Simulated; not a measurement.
The numbers below are computed, except where a source is named.
All-electron atom: the rutherfordium ion Rf9+ in [Rn] 5f9. Code: a radial shooting solver on a logarithmic mesh with Libxc functionals. Model: scalar-relativistic Kohn-Sham, r2SCAN, spin-polarised, spherical densities, finite nucleus; open shells are filled with parallel spins first (spin-orbit coupling, left out, can overturn this in heavy ions); meta-GGA in the generalised Kohn-Sham scheme; Fermi nuclear charge, rms radius 5.95 fm (estimated from 0.836 A^(1/3) + 0.57 fm).

X-ray form factor f0, the Fourier transform of the density (f0(0) = 95):

| sin(theta)/lambda (1/angstrom) | f0 (electrons) |
|---|---|
| 0.05 | 94.418 |
| 0.1 | 92.727 |
| 0.15 | 90.077 |
| 0.2 | 86.689 |
| 0.25 | 82.814 |
| 0.3 | 78.699 |
| 0.4 | 70.544 |
| 0.5 | 63.275 |
| 0.6 | 57.180 |
| 0.8 | 47.864 |
| 1 | 41.016 |
| 1.25 | 34.554 |
| 1.5 | 29.509 |
| 2 | 21.750 |

The run behind this took 0.29 s of wall time on one thread (processor not recorded).
